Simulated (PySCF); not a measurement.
# Zero-point energy and free energy from harmonic frequencies

System: CF, charge +1, singlet, at the geometry optimised at the base level (a state made from the parent by changing its charge). Level: PBE0/3-21G, frequencies (PySCF). Sums are taken with unrounded values, so a last digit can differ.

Electronic energy -136.524475 Eh; harmonic frequencies (cm⁻¹, unscaled): 1622. At 298.15 K and 1 atm the ideal-gas enthalpy is -136.517473 Eh and the entropy 47.94 cal/(mol K).

Task: Work out the zero-point energy, the thermal part of the enthalpy and the Gibbs energy.

Result: The frequencies add up to 1622 cm⁻¹; half of that over 219474.6 cm⁻¹/Eh is 0.00369 Eh = 2.32 kcal/mol (the program: 2.32). H - E - ZPE = 2.08 kcal/mol comes from translation, rotation, pV and thermally filled vibrations (RT = 0.592 kcal/mol). TS = 298.15 × 47.94/1000 = 14.29 kcal/mol = 0.02278 Eh, so G = H - TS = -136.54025 Eh.
